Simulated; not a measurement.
All-electron atom: the einsteinium ion Es+ in [Rn] 5f11 7s1. All-electron calculation, scalar-relativistic Kohn-Sham, Wu-Cohen GGA, spin-polarised, spherical densities, finite nucleus; open shells are filled with parallel spins first (spin-orbit coupling, left out, can overturn this in heavy ions); Fermi nuclear charge, rms radius 5.85 fm (estimated from 0.836 A^(1/3) + 0.57 fm). Program: a radial shooting solver on a logarithmic mesh with Libxc functionals.

Local quantities along the radius. ELF = 1/(1 + alpha^2) is the electron localisation function; alpha = (tau - tau_W)/tau_unif compares the Pauli kinetic energy density with that of the uniform gas (summed over spins). tau is taken from the large components.

```
   r/bohr * ELF (the largest magnitude, 1, reaches the edge; | marks zero)
0.0005084 |                                                      *
0.0007001 |                                                      *
0.0009565 |                                                      *
 0.001317 |                                                      *
 0.001814 |                                                      *
 0.002498 |                                                      *
 0.003413 |                                                      *
   0.0047 |                                                     *
 0.006472 |                                                    *
 0.008842 |                                              *
  0.01218 |                             *
  0.01677 |                  *
  0.02309 |                         *
  0.03155 |                                      *
  0.04344 |                                     *
  0.05983 |                     *
  0.08174 |                        *
   0.1126 |                                      *
    0.155 |                       *
   0.2135 |                        *
   0.2916 |                                      *
   0.4016 |                    *
   0.5531 |                         *
   0.7556 |                                *
    1.041 |                       *
    1.433 |                           *
    1.973 |                     *
    2.696 |        *
    3.713 |             *
    5.113 |                               *
    6.985 |                               *
    9.619 |     *
```

On this mesh the ELF has minima near r = 0.017, 0.070, 0.18, 0.47, 1.0, 3.2 bohr, which separate the shells, and maxima near 0.037 (0.75), 0.11 (0.70), 0.29 (0.71), 0.65 (0.63), 1.4 (0.51), 6.0 (0.64).

The calculation behind this took 0.51 s (wall time) on one thread (processor not recorded).
